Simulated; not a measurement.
Gas-phase electronic energies from the program, PBE0-D4/def2-TZVP geometries. CCSD(T)/CBS adds triple-zeta CCSD(T) − MP2 to the extrapolated MP2 energy (def2 sets, frozen cores). This one scheme is used for every species. Functionals use def2-TZVPP. def2 core potentials past Kr. For Sb outer-core shells are correlated without core-valence functions, which leaves a few kJ/mol of doubt a bond. One conformer a species, not always the lowest.

Reaction (substitution at a C–C bond): `NC[CH2][SbH2]` + H₂S → `S[CH2][SbH2]` + CH₃NH₂

`NC[CH2][SbH2]`:

Cartesian coordinates in Å:
```
N -1.588 0.889 -0.684
C -0.306 0.211 -0.548
C 0.021 -0.009 0.914
Sb 1.959 -0.895 1.295
H -1.774 1.112 -1.655
H -2.341 0.288 -0.371
H 0.458 0.853 -0.997
H -0.253 -0.752 -1.079
H -0.011 0.939 1.457
H -0.712 -0.673 1.384
H 2.770 0.134 0.195
H 1.777 -2.097 0.089
```

H₂S:

Cartesian coordinates in Å:
```
S -0.065 0.252 0.562
H -0.824 -0.565 -0.184
H 0.889 0.313 -0.378
```

`S[CH2][SbH2]`:

Cartesian coordinates in Å:
```
S -0.998 -0.563 -1.551
C -0.457 -0.196 0.127
Sb 1.721 -0.258 0.167
H -2.324 -0.468 -1.350
H -0.807 -0.954 0.828
H -0.783 0.791 0.448
H 1.768 0.320 1.777
H 1.880 1.329 -0.447
```

CH₃NH₂:

Z-matrix (Å, degrees):
```
C
N 1 1.453
H 1 1.092 2 109.4
H 1 1.100 2 115.4 3 -121.6
H 1 1.092 2 109.4 3 116.8
H 2 1.012 1 110.6 3 62.6
H 2 1.012 1 110.6 3 -179.3
```

CCSD(T)/CBS gives +24.7 kJ/mol.

Problem. Another level gave +23.8 kJ/mol. Which?
A. BLYP-D4/def2-TZVPP
B. LDA (SPW92)/def2-TZVPP
C. SCS-MP2/def2-TZVPP
D. revPBE/def2-TZVPP

Solution. C. SCS-MP2/def2-TZVPP 23.8, LDA (SPW92) 30.3, BLYP-D4 19.3, revPBE 15.0 kJ/mol.

Problem. What do rigid-rotor, harmonic-oscillator terms from PBE0-D4/def2-TZVP frequencies (298.15 K, 1 bar) make of the CCSD(T)/CBS value? (Best estimate.)

Solution. The calculation gave: ΔZPE = +6.1 kJ/mol, ΔH = +29.9 kJ/mol, ΔS = 22 J/(mol·K), ΔG = +23.5 kJ/mol.

Largest T1 diagnostic among the species: 0.013.

Leaving LDA and LC-ωPBE aside and taking each functional with its dispersion term where it has one, the values, not all of them listed here, spread over 5.3 kJ/mol, from BLYP-D4 to B97M-V. LDA lies +11.2 kJ/mol from PBE without D4. At CCSD(T), def2-SVP lies +12.5 kJ/mol from the extrapolated value and def2-TZVPP +3.0 kJ/mol.

CCSD(T)/CBS has its own doubt, a few kJ/mol and more with outer-core shells, so smaller differences from it don't rank the levels.

Wall-clock times of runs on species here (3 to 12 atoms): BLYP-D4/def2-TZVPP single point (4 runs), 0.2 to 2.6 s each; CCSD(T)/def2-SVP single point (4 runs), 0.15 to 10 s each; LC-wPBE/def2-TZVPP single point (2 runs), 3.1 to 3.4 s each; B97M-V/def2-TZVPP single point (4 runs), 0.55 to 12 s each; CCSD(T)/def2-TZVPP single point (4 runs), 0.3 s to 5.1 min each; PBE0-D4/def2-TZVP vibrational analysis (4 runs), 2.9 s to 3.1 min each. They ran on 2 to 4 threads of Arm Neoverse V1 (where recorded). Some hosts were shared, and the program was a development build.
